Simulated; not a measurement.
Born–Oppenheimer molecular dynamics of B2FH5O2Si (11 atoms, charge 0, multiplicity 1). It goes on from the last frame of an earlier run, with new velocities.

Theory: RKS B3LYP-D4/6-31G.

| Property | Result |
| --- | --- |
| ensemble | NVT, Nosé–Hoover chain |
| time step | 0.5 fs |
| steps asked | 250 |
| set temperature | 1000 K |
| thermostat | time constant 100 fs, chain length 3 (defaults) |
| seed | 731521 |

First frame:

```xyz
11
Properties=species:S:1:pos:R:3
O -1.371 -0.933 0.968
B -0.033 -1.258 1.052
B 1.015 -0.345 0.000
F 2.325 -0.777 -0.172
Si 0.456 1.405 -0.974
O -1.256 1.388 -0.856
H -2.012 -1.395 1.551
H 0.297 -2.080 1.816
H 1.062 2.556 -0.198
H 0.803 1.583 -2.436
H -1.652 0.702 -0.263
```

Question: What does the run give?

Answer: All steps were run.

```
steps done                                               : 250
time covered                                             : 125 fs
mean temperature over the second half                    : 643 K
spread of the potential energy over the second half      : 18.4 meV per atom
mean potential energy of the second half above the start : 64.1 meV per atom
```

The conserved energy stayed within 0.68 meV per atom of its start (net change 0.4 meV per atom), so the integration is sound. The mean temperature of the second half is 36 % below the set value. A run of 0.12 ps of so small a system gives no equilibrium averages. Limits of this set-up: no polarisation functions.

Question: What happens to the structure?

Answer: The same pairs are bonded in the first frame and the last. Pairs count as bonded within 1.25 times the sum of covalent radii (0.12 Å more for H–H). This is one draw of velocities; another would differ in detail.

Question: How do temperature and energy run in time?

Answer: 
| time (fs) | T (K) | potential energy less start (eV) | conserved less start (meV/atom) |
| --- | --- | --- | --- |
| 0.0 | 1000 | 0.000 | 0.00 |
| 4.0 | 640 | 0.422 | 0.26 |
| 8.0 | 537 | 0.543 | 0.31 |
| 12.0 | 601 | 0.470 | 0.26 |
| 16.0 | 594 | 0.481 | 0.27 |
| 20.0 | 335 | 0.788 | 0.47 |
| 24.0 | 440 | 0.667 | 0.25 |
| 28.0 | 387 | 0.733 | 0.25 |
| 32.0 | 493 | 0.613 | 0.15 |
| 36.0 | 547 | 0.560 | 0.21 |
| 40.0 | 339 | 0.812 | 0.47 |
| 44.0 | 579 | 0.540 | 0.29 |
| 48.0 | 554 | 0.583 | 0.46 |
| 52.0 | 667 | 0.467 | 0.32 |
| 56.0 | 511 | 0.663 | 0.37 |
| 60.0 | 792 | 0.350 | 0.17 |
| 64.0 | 651 | 0.538 | 0.32 |
| 68.0 | 703 | 0.496 | 0.28 |
| 72.0 | 536 | 0.712 | 0.52 |
| 76.0 | 848 | 0.369 | 0.32 |
| 80.0 | 500 | 0.802 | 0.55 |
| 84.0 | 695 | 0.591 | 0.24 |
| 88.0 | 564 | 0.766 | 0.29 |
| 92.0 | 530 | 0.823 | 0.27 |
| 96.0 | 335 | 1.069 | 0.44 |
| 100.0 | 707 | 0.649 | 0.16 |
| 104.0 | 530 | 0.885 | 0.50 |
| 108.0 | 514 | 0.924 | 0.64 |
| 112.0 | 950 | 0.444 | 0.33 |
| 116.0 | 932 | 0.497 | 0.29 |
| 120.0 | 579 | 0.937 | 0.52 |
| 124.0 | 725 | 0.784 | 0.37 |

The run took 9.6 min on 1 thread of Arm Neoverse V2, with other jobs on the host, peak memory 0.13 GiB.
